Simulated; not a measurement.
Program: an electronic-structure code. Geometries: PBE0-D4/def2-TZVP. ΔE: electronic, gas phase. CCSD(T)/CBS adds triple-zeta CCSD(T) − MP2 to the extrapolated MP2 energy (def2 sets, frozen cores). Functionals use def2-TZVPP. B3LYP here is the variant with VWN-RPA as its local correlation; programs differ in this. def2 core potentials past Kr. For I outer-core shells are correlated without core-valence functions, which leaves a few kJ/mol of doubt a bond. One conformer a species, not always the lowest.

`CO[SiH2]OC` + `F[Si](Cl)(Cl)I` → `CO[SiH](I)OC` + `F[SiH](Cl)Cl`  (redistribution)

`CO[SiH2]OC`:

Cartesian coordinates in Å:
```
C 2.060 0.447 0.351
O 0.780 0.930 0.690
Si -0.465 1.009 -0.369
O -0.997 -0.457 -0.863
C -1.629 -1.383 -0.009
H 2.409 0.862 -0.602
H 2.759 0.745 1.135
H 2.064 -0.645 0.275
H -1.533 1.725 0.370
H -0.039 1.687 -1.617
H -2.114 -2.143 -0.624
H -2.391 -0.903 0.616
H -0.903 -1.875 0.647
```

`F[Si](Cl)(Cl)I`:

Cartesian coordinates in Å:
```
F -0.673 1.370 0.666
Si 0.003 0.069 0.080
Cl -0.184 -1.399 1.456
Cl 1.958 0.473 -0.232
I -1.103 -0.514 -1.969
```

`CO[SiH](I)OC`:

Cartesian coordinates in Å:
```
C 1.439 1.403 1.174
O 0.260 0.811 0.674
Si -0.085 -0.772 0.578
I 1.791 -1.902 -0.541
O -1.450 -0.968 -0.263
C -1.675 -0.549 -1.594
H 1.569 1.188 2.239
H 2.318 1.047 0.630
H 1.353 2.483 1.043
H -0.283 -1.407 1.893
H -1.590 0.538 -1.682
H -2.685 -0.851 -1.872
H -0.962 -1.020 -2.278
```

`F[SiH](Cl)Cl`:

```xyz
5

F    -1.155    1.059    0.410
Si    0.041    0.083    0.068
Cl    0.296    0.065   -1.939
Cl   -0.439   -1.769    0.728
H     1.257    0.563    0.733
```

Question: Is it downhill or uphill in electronic energy at CCSD(T)/CBS, and by how much? (Estimate.)

Answer: Computed: Downhill: ΔE = -7.0 kcal/mol.

Question: What do these levels give: PBE-D4, r2SCAN-D4, B3LYP-D4, ωB97M-V, B2PLYP, PBE0, MP2/def2-TZVPP, CCSD/def2-TZVPP, CCSD(T)/def2-TZVPP, SCS-MP2/def2-QZVPP, HF/CBS(def2), MP2/CBS(def2)? (An estimate is asked.)

Answer: the program gave: PBE-D4 -6.1, r2SCAN-D4 -7.0, B3LYP-D4 -6.5, ωB97M-V -6.7, B2PLYP -6.8, PBE0 -6.6, MP2/def2-TZVPP -6.9, CCSD/def2-TZVPP -7.2, CCSD(T)/def2-TZVPP -7.1, SCS-MP2/def2-QZVPP -6.8, HF/CBS(def2) -8.1, MP2/CBS(def2) -6.8 kcal/mol.

Largest T1 diagnostic among the species: 0.011.

In def2-TZVPP, CCSD(T) changes the Hartree–Fock value by +1.0 kcal/mol (the triples alone add +0.1 kcal/mol) and MP2 changes it by +1.2 kcal/mol.

Wall times of runs on species here (5 to 13 atoms): PBE-D4/def2-TZVPP single point (4 runs), 1.4 to 4.9 s each on 2 to 4 threads, plus one NVIDIA H100 GPU for one of the runs; B3LYP-D4/def2-TZVPP single point (4 runs), 2.8 to 7 s each on 2 to 4 threads, plus one NVIDIA H100 GPU for one of the runs; MP2/def2-QZVPP single point (4 runs), 8 to 27 s each on 2 to 4 threads, plus one NVIDIA H100 GPU for one of the runs; PBE0-D4/def2-TZVP vibrational analysis (3 runs), 53 s to 3.4 min each on 2 to 4 threads. They ran on various AMD EPYC and Intel Xeon processors (where recorded). Some hosts and some GPUs were shared, and the program was a development build.
